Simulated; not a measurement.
All-electron atom: the erbium ion Er3+ in [Xe] 4f11. Method: scalar-relativistic Kohn-Sham, LDA (Slater exchange, Perdew-Wang correlation), spin-unpolarised, spherical densities, finite nucleus; Fermi nuclear charge, rms radius 5.2516 fm; computed with a radial shooting solver on a logarithmic mesh with Libxc functionals.

X-ray form factor f0, the Fourier transform of the density (f0(0) = 65):

| sin(theta)/lambda (1/angstrom) | f0 (electrons) |
|---|---|
| 0.05 | 64.395 |
| 0.1 | 62.673 |
| 0.15 | 60.074 |
| 0.2 | 56.918 |
| 0.25 | 53.518 |
| 0.3 | 50.121 |
| 0.4 | 43.897 |
| 0.5 | 38.685 |
| 0.6 | 34.349 |
| 0.8 | 27.525 |
| 1 | 22.606 |
| 1.25 | 18.586 |
| 1.5 | 16.070 |
| 2 | 12.564 |

The calculation behind this took 0.17 s (wall time) on one thread (processor not recorded).
